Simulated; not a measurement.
Frontier orbitals of `OC1BC1`.

Cartesian coordinates in Å:
```
O 0.0211 0.7234 -1.5556
C -0.2740 -0.1869 -0.5387
B -0.9143 0.2645 0.7696
C 0.5249 -0.2426 0.7758
H 0.8250 0.4292 -1.9945
H -0.5337 -1.1930 -0.8786
H -1.7685 0.8517 1.3413
H 1.2297 0.5655 0.9838
H 0.8900 -1.2118 1.0968
```

The species carries charge 0 and has multiplicity 1. The structure was optimised at the PBE0-D4/def2-TZVP level. It is one conformer, not always the lowest. Basis def2-TZVPP.

Orbital energies of one run (eV). Highest occupied ones, from the top: -5.90, -6.00, -7.50, -9.03, -10.00, -10.58, -12.12, -12.61, -14.66, -19.31, -25.43, -178.00, -269.30, -270.56. Empty: -2.42, 0.29, 0.99, 1.10, 1.80, 1.95.

Question: Which functional gave them?
A. B97M-V
B. r2SCAN
C. BLYP
D. PBE0

Answer: C. HOMO energies: BLYP -5.90, B97M-V -6.38, r2SCAN -6.26, PBE0 -7.40 eV.

Wall-clock times of runs on this molecule (9 atoms): PBE0-D4/def2-TZVPP single point, 2.7 s; PBE0-D4/def2-TZVP vibrational analysis, 1.7 min. They ran on 2 threads of Arm Neoverse V1. The hosts were shared, so the times are rough. The program was a development build.
